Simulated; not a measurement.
Calculated with an electronic-structure code (gas phase, PBE0-D4/def2-TZVP geometries, no zero-point term in ΔE). CBS: MP2 limit from def2 TZ/QZ plus the TZ coupled-cluster correction, frozen cores. DFT in def2-TZVPP. B3LYP here is the variant with VWN-RPA as its local correlation; programs differ in this. HSE06 is defined as in plane-wave codes. For Ga, Sc outer-core shells are correlated without core-valence functions, which leaves a few kJ/mol of doubt a bond. Scalar relativity is left out up to krypton. Each species was taken in one conformer, which may not be the lowest.

`[CH3][Ga]([NH2])[NH2]` + `C[O][Sc]([CH3])[O][SiH3]` → `C[O][Ga]([CH3])[NH2]` + `[CH3][Sc]([NH2])[O][SiH3]`  (redistribution)

```csv
level,ΔE (kJ/mol),difference from CCSD(T)/CBS
LDA (SPW92),59.1,-1.2
B97M-V,51.4,-8.9
HSE06-D4,54.7,-5.6
ωB97X-V,55.6,-4.7
PBE-QIDH,58.5,-1.8
BLYP,53.8,-6.5
r2SCAN,53.6,-6.7
B3LYP,56.2,-4.1
RPA@PBE/def2-TZVPP,52.4,-7.9
MP2/def2-SVP,73.5,13.2
CCSD/def2-SVP,71.3,11.0
CCSD(T)/def2-SVP,71.4,11.1
HF/def2-TZVPP,57.9,-2.4
CCSD/def2-TZVPP,56.6,-3.7
HF/def2-QZVPP,58.6,-1.7
SCS-MP2/def2-QZVPP,59.6,-0.7
CCSD(T)/CBS,60.3,0
```

Largest T1 diagnostic among the species: 0.015.

From BLYP to BHLYP (50 % exact exchange), in def2-TZVPP and without D4, ΔE moves by +4.4 kJ/mol. At CCSD(T), def2-SVP lies +11.1 kJ/mol from the extrapolated value and def2-TZVPP −4.2 kJ/mol.

CCSD(T)/CBS has its own doubt, a few kJ/mol and more with outer-core shells, so smaller differences from it don't rank the levels.

Wall-clock times of runs on species here (11 to 15 atoms): PBE0-D4/def2-TZVPP single point (4 runs), 2 to 9.6 s each on 2 to 4 threads, plus one NVIDIA H100 GPU for 3 of the runs; PBE0-D4/def2-TZVP vibrational analysis (4 runs), 85 s to 3.6 min each on 2 to 4 threads, plus one NVIDIA H100 GPU for 3 of the runs. The processor was AMD EPYC 7R13 (where recorded). Some hosts and some GPUs were shared, so the times are rough. The program was a development build.
